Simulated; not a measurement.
The gradient vanishes at this geometry of SnH(SiH3)3.

```xyz
14

Sn    -0.0548     0.0000     0.6744
H     -0.1872     0.0000     2.3832
Si     2.4434     0.0000     0.0478
H      3.2868     0.0000     1.2724
H      2.7758    -1.2056    -0.7575
H      2.7758     1.2056    -0.7575
Si    -1.2083     2.1130    -0.2190
H     -1.1149     2.1468    -1.7032
H     -2.6447     2.1325     0.1665
H     -0.5521     3.3322     0.3243
Si    -1.2083    -2.1130    -0.2190
H     -1.1149    -2.1468    -1.7032
H     -0.5521    -3.3322     0.3243
H     -2.6447    -2.1325     0.1665
```
Charge 0, spin multiplicity 1.

### Question
A frequency calculation with PBE0/def2-TZVP with def2 ECPs, restricted as run follows. What does it show?

### Answer
First-order saddle, 65i cm⁻¹. Harmonic wavenumbers (cm⁻¹): 65i, 66, 66, 69, 71, 73, 281, 312, 313, 393, 410, 447 (the lowest ones). The lowest imaginary mode moves mainly H4, H5, H6. Stepping along it and relaxing lowers the energy by 0.46 kcal/mol: the bonds are kept, in a shape that is tetrahedral (that point against this one: another conformation, H–Si–Sn–Si torsions 58/59° against 2/58°), and the point group is then C3v (minimum).
